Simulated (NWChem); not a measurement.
```
          SMILES  formula  geometry optimised at
-  -------------  -------  ---------------------
A           FCBr   CH2BrF          PBE0/def2-SVP
B      C[As](C)C   C3H9As          PBE0/def2-SVP
C    ClC(C)(Cl)C  C3H6Cl2          PBE0/def2-SVP
D  ClC(Cl)(Br)Br  CBr2Cl2          PBE0/def2-SVP
```

Task: Rank by dipole moment, lowest first, as NWChem gives it at B3LYP/def2-TZVP.

Result: D (0.02 D), B (0.86 D), A (1.74 D), C (2.25 D)
